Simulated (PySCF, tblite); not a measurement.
Isomers of C8H6F (doublet state), one GFN2-xTB conformer each. Single-point energies are computed at B3LYP/pcH-1 (PySCF, gas phase, no added dispersion term), electronic only. GFN2-xTB treats the open shell by occupation alone, and not every SCF solution was tested for stability.

Problem. Rank them by B3LYP/pcH-1 energy, lowest first (kcal/mol).
A. `[F:1][C:2]1=[CH:3][C@@H:4]2[C@@H:5]3[CH:6]=[CH:7][C:8]1[C@H:9]23` (doublet state) with C2–C3–C4–C5 54°, C3–C4–C5–C6 0°, C4–C5–C6–C7 -54°, C6–C7–C8–C9 -17°
B. `[F:1][C:2]1=[CH:3][C@@H:4]2[C:5]3[CH:6]=[CH:7][C@H:8]1[C@H:9]23` (doublet state) with C2–C3–C4–C5 57°, C3–C4–C5–C6 0°, C4–C5–C6–C7 -60°, C6–C7–C8–C9 -19°

Solution. A (0.0), B (8.7).

GFN2-xTB itself gives, in the same order: 0.0, 5.6. Both levels put the same isomer lowest.

Problem. What happens when harmonic zero-point energies from GFN2-xTB frequencies are added?

Solution. 
```
                           SMILES  ZPE (kcal/mol)  electronic (kcal/mol)  with ZPE (kcal/mol)
FC1=C[C@@H]2[C@@H]3C=C[C]1[C@H]23            69.5                    0.0                  0.0
FC1=C[C@@H]2[C]3C=C[C@H]1[C@@H]32            69.5                    8.7                  8.7
```

The zero-point energies span 0.0 kcal/mol. The order is unchanged.

Wall-clock times with 15 atoms in the input: PySCF (2 runs), 84 s to 2.9 min each. They ran on one thread of Arm Neoverse V1 or Intel Xeon at 2.5 GHz. Each time covers all that its run computed. The hosts were shared with other jobs, which can slow a run.
